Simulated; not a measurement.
Isolated molecules relaxed with PBE0-D4/def2-TZVP; ΔE leaves out vibrations. CCSD(T)/CBS is the MP2 limit (def2-TZVPP, def2-QZVPP) plus CCSD(T) − MP2 in def2-TZVPP, frozen cores. This one scheme is used for every species. DFT in def2-TZVPP. B3LYP here is the variant with VWN-RPA as its local correlation; programs differ in this. One conformer a species, not always the lowest.

Consider the formal exchange of groups at a B–O bond: `C=COBO` + CH₄ → `C=COBC` + H₂O.

`C=COBO`:

```xyz
10

C    -0.757   -0.581   -1.472
C     0.495   -0.447   -1.062
O     0.894   -0.310    0.229
B     0.262    0.485    1.137
O     0.688    0.379    2.418
H    -0.960   -0.698   -2.528
H    -1.593   -0.583   -0.784
H     1.336   -0.475   -1.747
H    -0.604    1.243    0.802
H     0.238    0.987    3.006
```

CH₄:

```xyz
5

C     0.000    0.000    0.000
H     0.885    0.628   -0.098
H    -0.563    0.301    0.883
H     0.304   -1.042    0.101
H    -0.625    0.112   -0.885
```

`C=COBC`:

Cartesian coordinates in Å:
```
C -1.566 1.038 -0.131
C -1.029 0.533 0.968
O 0.304 0.489 1.235
B 1.263 -0.127 0.491
C 0.993 -1.004 -0.771
H -2.642 1.072 -0.234
H -0.958 1.435 -0.935
H -1.630 0.160 1.791
H 2.375 0.055 0.905
H 1.588 -1.921 -0.721
H 1.355 -0.472 -1.659
H -0.054 -1.259 -0.940
```

H₂O:

Z-matrix (Å, degrees):
```
O
H 1 0.960
H 1 0.960 2 105.1
```

Is it downhill or uphill in electronic energy at CCSD(T)/CBS, and by how much? (Estimate.)

Computed: Uphill: ΔE = +131.2 kJ/mol.

What do these levels give: PBE-D4, r2SCAN-D4, PBE0-D4, B3LYP-D4, PBE, MP2/def2-TZVPP, SCS-MP2/def2-TZVPP, CCSD(T)/def2-TZVPP, HF/def2-QZVPP, MP2/def2-QZVPP, SCS-MP2/def2-QZVPP, MP2/CBS(def2)? (Estimate.)

The calculation gave: PBE-D4 132.5, r2SCAN-D4 140.2, PBE0-D4 133.4, B3LYP-D4 138.9, PBE 135.7, MP2/def2-TZVPP 136.2, SCS-MP2/def2-TZVPP 138.7, CCSD(T)/def2-TZVPP 135.9, HF/def2-QZVPP 150.5, MP2/def2-QZVPP 133.4, SCS-MP2/def2-QZVPP 136.1, MP2/CBS(def2) 131.5 kJ/mol.

Largest T1 diagnostic among the species: 0.013.

In def2-TZVPP, CCSD(T) changes the Hartree–Fock value by −14.9 kJ/mol (the triples alone add −1.1 kJ/mol) and MP2 changes it by −14.7 kJ/mol. The D4 term adds −5.0 kJ/mol with B3LYP and −2.8 kJ/mol with PBE0; it sums over pairs of atoms, weighted by their polarisabilities, and B3LYP, whose exchange is more repulsive, gets the larger term.

Wall-clock times of runs on species here (3 to 12 atoms): PBE0-D4/def2-TZVPP single point (4 runs), 0.2 to 3.2 s each on 2 to 4 threads; PBE0-D4/def2-TZVP vibrational analysis (3 runs), 0.8 s to 2.6 min each on 2 threads; B3LYP-D4/def2-TZVPP single point (4 runs), 0.25 to 5 s each on 2 to 4 threads; CCSD(T)/def2-QZVPP single point (2 runs), 1.4 to 4.8 s each on 2 threads; PBE0-D4/def2-TZVP relaxation (4 runs), 0.8 to 33 s each on 2 to 4 threads; CCSD(T)/def2-TZVPP single point (4 runs), 0.3 s to 2.7 min each on 2 to 4 threads. They ran on Arm Neoverse V1 or Arm Neoverse V2 (where recorded). Some hosts were shared, so the times are rough. The program was a development build.
